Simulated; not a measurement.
An input meant for the cluster Ga4O6 (charge 0, singlet; scaled by 1.05).

```yaml
crystal:
  periodic: [false, false, false]
  atoms:
    - {symbol: Ga, position_ang: [0.732581, 1.337090, -0.430335]}
    - {symbol: Ga, position_ang: [-1.199575, 0.238392, -2.065090]}
    - {symbol: Ga, position_ang: [1.051278, -0.783090, 2.643963]}
    - {symbol: Ga, position_ang: [-0.669350, -1.671380, -0.120018]}
    - {symbol: O, position_ang: [0.492098, 1.074559, 1.587034]}
    - {symbol: O, position_ang: [-0.643470, 2.025568, -1.655722]}
    - {symbol: D, position_ang: [1.974184, 1.600473, 1.020669]}
    - {symbol: O, position_ang: [0.546094, -0.507057, -1.251304]}
    - {symbol: O, position_ang: [-0.114341, -2.077451, 1.587710]}
    - {symbol: O, position_ang: [-2.169500, -1.237104, -1.316907]}
basis:
  gaussian: {orbitals: def2-mTZVP}
hamiltonian: {xc: {name: HSE06}, dispersion: d4}
scf: {omitted_lower_state_checks: [starts]}
output: {forces: true}
```

```sh
$ dft run in.yaml --threads 4 --pin off --events-out ev --progress --plain --max-ram 6963MiB
```

It prints (some lines left out):

```
Error: YAML parse error: error: line 10 column 16: `D` is not an element symbol (H … Og, case-exact)
 8 |     - {symbol: O, position_ang: [0.492098, 1.074559, 1.587034]}
 9 |     - {symbol: O, position_ang: [-0.643470, 2.025568, -1.655722]}
10 |     - {symbol: D, position_ang: [1.974184, 1.600473, 1.020669]}
11 |     - {symbol: O, position_ang: [0.546094, -0.507057, -1.251304]}
12 |     - {symbol: O, position_ang: [-0.114341, -2.077451, 1.587710]}
```

(1) What is wrong with this run?

Results:

(1) An element symbol is wrong. The input was rejected before any iteration.

Timing: the run behind this (10 atoms in its input) lasted 0.05 s of wall time on 4 threads of Arm Neoverse V2. The host was shared with other jobs. The program was a development build.
